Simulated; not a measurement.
Question: All-electron atom: Ra2+ in [Hg] 6p5 6d1 (not the ground configuration). Method: Dirac Kohn-Sham, RPBE, spin-unpolarised, spherical densities, point nucleus; open shells fill j = l - 1/2 first; computed with a radial shooting solver on a logarithmic mesh with Libxc functionals. Some entries of the table are withheld. Estimate them.

orbital,occ.,eigenvalue (Ry),<1/r> (bohr^-1)
1s1/2,2,-7646.926,113.8
2s1/2,2,-1404.724,28.50
2p1/2,2,-1352.167,28.39
2p3/2,4,-1126.048,21.65
3s1/2,2,-349.1994,10.40
3p1/2,2,-325.4384,10.30
3p3/2,4,-273.9626,8.523
3d3/2,4,-235.9014,8.426
3d5/2,6,-225.2331,8.052
4s1/2,2,-86.49597,4.445
4p1/2,2,-75.95825,(1)
4p3/2,4,-62.85537,(2)
4d3/2,4,-45.94500,3.533
4d5/2,6,-43.51227,3.402
4f5/2,6,-21.38062,3.112
4f7/2,8,-20.77575,3.063
5s1/2,2,-18.84307,1.928
5p1/2,2,-14.93227,(3)
5p3/2,4,-12.06086,(4)
5d3/2,4,-6.39919,1.353
5d5/2,6,-5.99051,1.306
6s1/2,2,-3.60451,0.7924
6p1/2,2,-2.55183,0.6936
6p3/2,3,-2.11297,0.6092
6d3/2,1,(5),0.4134
6d5/2,0,(6),0.3990

Answer: 
(1) 4p1/2 <1/r> (bohr^-1): 4.331
(2) 4p3/2 <1/r> (bohr^-1): 3.719
(3) 5p1/2 <1/r> (bohr^-1): 1.812
(4) 5p3/2 <1/r> (bohr^-1): 1.589
(5) 6d3/2 eigenvalue (Ry): -0.95173
(6) 6d5/2 eigenvalue (Ry): -0.91693

The run behind this needed 0.28 s of wall time on one thread (processor not recorded).
